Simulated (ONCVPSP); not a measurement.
**Scattering properties, ONCV potential for U**

```
Element                 : uranium
Generator               : ONCVPSP 4.0.1
Type                    : optimised norm-conserving Vanderbilt (ONCV)
Functional              : PBE
Relativity              : scalar-relativistic
Frozen core             : [Xe] 4f14 5d10
Valence charge          : 14
Reference configuration : 5f3 6s2 6p6 6d1 7s1 7p1
Partial waves           : 6s+7s: rc 2.50 bohr, ncon 3, nbas 8, qcut 4.4 1/bohr, 2 projectors; 6p+7p: rc 3.10 bohr, ncon 4, nbas 9, qcut 4.8 1/bohr, 2 projectors; 6d: rc 4.00 bohr, ncon 3, nbas 8, qcut 4.7 1/bohr, 2 projectors, debl 3.5 Ha; 5f: rc 1.50 bohr, ncon 4, nbas 9, qcut 13.5 1/bohr, 3 projectors, debl 1.5 Ha
Local potential         : polynomial inside 1.10 bohr (lpopt 5, dvloc0 6 Ha)
Core correction         : polynomial model core, fcfact 0.5
```

The phase is arctan(r·R′/R) of the radial function R(r), unwrapped; energies in Ha, scanned from -3 to 5 Ha. A pole is an energy at which the radial function vanishes at the test radius. The pseudo phase is shifted by a multiple of π to meet the all-electron one at the reference energy, and phase errors are pseudo minus all-electron; the curves can meet again beyond the range given. Levels narrower than the energy grid can be missing from the lists of poles. Where the grid stepped over a known ghost or core level, its pole and its step of π were put in at the level’s energy.

```csv
channel,radius (bohr),reference energy (Ha),"poles, all-electron","poles, pseudo",unbroken range about the reference energy with phases within 0.05 rad,phase error 1 Ha above the reference energy (rad)
s,2.53,-0.19,"-1.68, 2.59","-1.68, 2.42",below 3.1,-0.004
p,3.14,-0.07,"-0.82, 1.79","-0.82, -0.59, 1.79",-0.6 to 3.0,+0.001
d,4.07,-0.12,"0.01, 1.43, 3.71","0.01, 1.37, 3.69, 4.20",below 0.4,-0.024
f,1.52,-0.17,1.24,1.24,the whole range,+0.000
```

Note: ghosts flagged at negative energy: s at -131.8 eV, p at -16.0 eV; GHOST(+) flagged for d at 112.2 eV. A true bound ghost makes a file unfit for plane-wave use.

Phases in the f channel:

```csv
E (Ha),all-electron,pseudo
-2.98,1.151,1.151
-2.54,1.083,1.083
-2.10,0.976,0.976
-1.66,0.786,0.786
-1.22,0.399,0.399
-0.78,-0.314,-0.313
-0.34,-0.940,-0.940
0.10,-1.254,-1.254
0.54,-1.419,-1.419
0.98,-1.523,-1.523
1.42,-1.599,-1.599
1.86,-1.664,-1.664
2.30,-1.726,-1.726
2.74,-1.794,-1.794
3.18,-1.878,-1.878
3.62,-1.995,-1.995
4.06,-2.182,-2.182
4.50,-2.524,-2.524
4.94,-3.121,-3.121
```

The phases are scanned on a grid, which can step over a narrow ghost, so a range of agreement may be shorter than given.

The ONCVPSP run behind this took 6.6 s on one thread (processor not recorded).
